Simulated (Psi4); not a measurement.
C4H5, charge +1, singlet, at a GFN2-xTB geometry (a state made from the parent by changing its charge); MP2/STO-3G in Psi4 1.11.

Here is a job for Psi4.
```
memory 2 GB

molecule {
1 1
C    -1.72899474    0.63648875   -0.05449420
C    -0.57665472    0.18799818    0.18513554
C     0.66952407   -0.30040679    0.47268099
C     1.59170084   -0.52032379   -0.49925228
H    -2.59556936    0.01689159   -0.27078664
H    -1.98491745    1.69284026   -0.07060891
H     0.89341678   -0.50651751    1.51530684
H     1.38173605   -0.31941235   -1.54083603
H     2.57188130   -0.90634003   -0.25749552
}

set {
  basis sto-3g
  freeze_core true
  mp2_type conv
  scf_type pk
  puream true
  d_convergence 1e-8
}

energy('mp2')
print_variables()
```

### Question
Write the output that Psi4 gives for this input, abridged.

### Answer

```
   => Loading Basis Set <=

    Name: STO-3G
    Role: ORBITAL
    Keyword: BASIS

         ---------------------------------------------------------
                                   SCF
               by Justin Turney, Rob Parrish, Andy Simmonett
                          and Daniel G. A. Smith
                              RHF Reference
         ---------------------------------------------------------

  ==> Geometry <==

    Molecular point group: c1
    Full point group: C1

    Geometry (in Angstrom), charge = 1, multiplicity = 1:

       Center              X                  Y                   Z               Mass
    ------------   -----------------  -----------------  -----------------  -----------------
         C           -1.724008580484     0.636067140499    -0.066174902302    12.000000000000
         C           -0.571668560484     0.187576570499     0.173454837698    12.000000000000
         C            0.674510229516    -0.300828399501     0.461000287698    12.000000000000
         C            1.596686999516    -0.520745399501    -0.510932982302    12.000000000000
         H           -2.590583200484     0.016469980499    -0.282467342302     1.007825032230
         H           -1.979931290484     1.692418650499    -0.082289612302     1.007825032230
         H            0.898402939516    -0.506939119501     1.503626137698     1.007825032230
         H            1.386722209516    -0.319833959501    -1.552516732302     1.007825032230
         H            2.576867459516    -0.906761639501    -0.269176222302     1.007825032230

  Running in c1 symmetry.

  Rotational constants: A =      1.37474  B =      0.15350  C =      0.14186 [cm^-1]
  Rotational constants: A =  41213.76123  B =   4601.91340  C =   4252.78895 [MHz]
  Nuclear repulsion =   97.140780585154843

  Charge       = 1
  Multiplicity = 1
  Electrons    = 28
  Nalpha       = 14
  Nbeta        = 14

  ==> Algorithm <==

  SCF Algorithm Type is PK.
  DIIS enabled.
  MOM disabled.
  Fractional occupation disabled.
  Guess Type is SAD.
  Energy threshold   = 1.00e-08
  Density threshold  = 1.00e-08
  Integral threshold = 1.00e-12

  ==> Primary Basis <==

  Basis Set: STO-3G
    Blend: STO-3G
    Number of shells: 17
    Number of basis functions: 25
    Number of Cartesian functions: 25
    Spherical Harmonics?: true
    Max angular momentum: 1

  ==> Integral Setup <==

  Using in-core PK algorithm.
   Calculation information:
      Number of atoms:                   9
      Number of AO shells:              17
      Number of primitives:             51
      Number of atomic orbitals:        25
      Number of basis functions:        25

      Integral cutoff                 1.00e-12
      Number of threads:                 1

  Performing in-core PK
  Using 105950 doubles for integral storage.
  We computed 11318 shell quartets total.
  Whereas there are 11781 unique shell quartets.

  ==> DiskJK: Disk-Based J/K Matrices <==

    J tasked:                  Yes
    K tasked:                  Yes
    wK tasked:                  No
    Schwarz Cutoff:          1E-12

  Minimum eigenvalue in the overlap matrix is 1.5893648778E-01.
  Reciprocal condition number of the overlap matrix is 6.9148747462E-02.
    Using symmetric orthogonalization.

  ==> Pre-Iterations <==

  SCF Guess: Superposition of Atomic Densities via on-the-fly atomic UHF (no occupation information).

   -------------------------
    Irrep   Nso     Nmo
   -------------------------
     A         25      25
   -------------------------
    Total      25      25
   -------------------------

  ==> Iterations <==

                        Total Energy        Delta E     RMS |[F,P]|

   @RHF iter SAD:  -149.47338324381280   -1.49473e+02   0.00000e+00
   @RHF iter   1:  -152.13102305343838   -2.65764e+00   9.23587e-03 ADIIS/DIIS
   @RHF iter   2:  -152.16938645792081   -3.83634e-02   3.35780e-03 ADIIS/DIIS
   @RHF iter   3:  -152.17413544443443   -4.74899e-03   1.16322e-03 ADIIS/DIIS
[...]
  @RHF Final Energy:  -152.17530999288635
    Total Energy =                       -152.1753099928863548
  DIE_IF_NOT_CONVERGED          => (empty)
[...]
  PARENT_SYMMETRY               => (empty)
  PCG_BETA_TYPE                 => (empty)
  PCG_CONVERGENCE               => (empty)
  PCG_MAXITER                   => (empty)
  PCM                           => (empty)
  PE                            => (empty)
  PRINT                         => (empty)
  PRINT_NOONS                   => (empty)
  PROPERTIES                    => (empty)
  PROPERTIES_ORIGIN             => (empty)
  PUREAM                        => TRUE            !
  QC_MODULE                     => (empty)
  RAS1                          => (empty)
  RAS2                          => (empty)
  RAS3                          => (empty)
  RAS4                          => (empty)
  RELATIVISTIC                  => (empty)
  RELAXED                       => (empty)
  REMP_A                        => (empty)
  RESTRICTED_DOCC               => (empty)
  RESTRICTED_UOCC               => (empty)
  RMS_MOGRAD_CONVERGENCE        => (empty)
  R_CONVERGENCE                 => (empty)
  SCF_TYPE                      => PK              !
  SCREENING                     => (empty)
  SCS_TYPE                      => (empty)
  SOCC                          => (empty)
  SOS_TYPE                      => (empty)
  SPIN_SCALE_TYPE               => NONE            !
  SS_SCALE                      => (empty)
  SYMMETRIZE                    => (empty)
  TPDM_ABCD_TYPE                => (empty)
  WFN                           => (empty)
  WFN_TYPE                      => OMP2            !
  WRITER_FILE_LABEL             => (empty)
  ZORA_BASIS_TOLERANCE          => (empty)
  ZORA_NR_DEBUG                 => (empty)
  ZORA_PRUNING_SCHEME           => (empty)
  ZORA_RADIAL_POINTS            => (empty)
  ZORA_SPHERICAL_POINTS         => (empty)

 ==============================================================================
 ==============================================================================
 ==============================================================================

                             MP2
                    Program Written by Ugur Bozkaya,
              Additional Contributions by J. P. Misiewicz

 ==============================================================================
 ==============================================================================
 ==============================================================================

	MO spaces per irreps...

	IRREP   FC    OCC   VIR  FV
	==============================
	   A     4    10    11    0
	==============================

	Cost of iabc is      0 MB
	Cost of abcd is      0 MB
	Switching to the incore algorithm for iabc..
	Switching to the incore algorithm for abcd..

	Computing MP2 energy using SCF MOs (Canonical MP2)...
	==============================================================================
	Nuclear Repulsion Energy (a.u.)    :    97.14078058515484
	SCF Energy (a.u.)                  :  -152.17530999288635
	REF Energy (a.u.)                  :  -152.17530999288635
	Alpha-Alpha Contribution (a.u.)    :    -0.01986278868573
	Alpha-Beta Contribution (a.u.)     :    -0.18659200162193
	Beta-Beta Contribution (a.u.)      :    -0.01986278868573
	Scaled_SS Correlation Energy (a.u.):    -0.01324185912382
	Scaled_OS Correlation Energy (a.u.):    -0.22391040194632
	SCS-MP2 Total Energy (a.u.)        :  -152.41246225395648
	SOS-MP2 Total Energy (a.u.)        :  -152.41787959499487
	SCSN-MP2 Total Energy (a.u.)       :  -152.24522700906010
	SCS-MP2-VDW Total Energy (a.u.)    :  -152.43401054364816
	SOS-PI-MP2 Total Energy (a.u.)     :  -152.43653879515708
	MP2 Correlation Energy (a.u.)      :    -0.22631757899339
	MP2 Total Energy (a.u.)            :  -152.40162757187974
	==============================================================================

  Variable Map:
  ----------------------------------------------------------------------------
[...]
  Array Variable Map:
  ----------------------------------------------------------------------------
[...]
[...]
```
